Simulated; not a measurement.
The gradient vanishes at this geometry of Cl4HSi2.

```xyz
7

Cl    -2.4824     1.5557     0.0000
Si    -1.2622    -0.0663     0.0000
Si     0.9789    -0.0082     0.0000
Cl     3.0380    -0.1376     0.0000
Cl     0.7961    -2.1575     0.0000
Cl     1.0147     2.1062     0.0000
H     -2.0830    -1.2922     0.0000
```
Charge 0, spin multiplicity 2.

Question: Minimum or saddle, according to PBE0/def2-TZVP, unrestricted?

Answer: Saddle of order 2, 131i, 44i cm⁻¹. Modes (cm⁻¹): 131i, 44i, 83, 106, 164, 236 (the lowest ones). The lowest imaginary mode moves mainly H7. Stepping along it and relaxing lowers the energy by 47.2 kcal/mol: the bonds are kept (that point against this one: Cl–Si 2.04/2.05 against 2.03/2.06/2.11/2.16 Å; Si–Si 2.33 against 2.24 Å; sorted bond angles differing by up to 67°, as the square-planar Si becomes tetrahedral), and the point group is then C1 (minimum). At the final point <S²> = 0.75.
